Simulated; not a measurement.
Values are calculated unless marked as measured or tabulated.
Q: Coulomb parameter of the 5f shell of the plutonium ion Pu2+ in the model configuration [Rn] 5f4.5 7s1.5, as a second difference U = [E(n + 0.5) + E(n - 0.5) - 2 E(n)] / (0.5)^2 with all orbitals relaxed. "Bare": the charge of the atom changes with n. "Screened": the 7s shell takes up the change at fixed total charge, which measures U(5f,5f) + U(7s,7s) - 2 U(5f,7s). Level of theory: scalar-relativistic Kohn-Sham, r2SCAN, spin-unpolarised, spherical densities, finite nucleus; meta-GGA in the generalised Kohn-Sham scheme; Fermi nuclear charge, rms radius 5.8948 fm (a radial shooting solver on a logarithmic mesh with Libxc functionals). Estimate both.

A: U(bare) = 13.492 eV, U(screened by 7s) = 3.736 eV, against the Slater integral F0(5f,5f) = 19.481 eV with frozen orbitals.

Run times: 5 timed runs behind this took 0.17 to 0.18 s of wall time each (median 0.17 s), on one thread (processor not recorded).
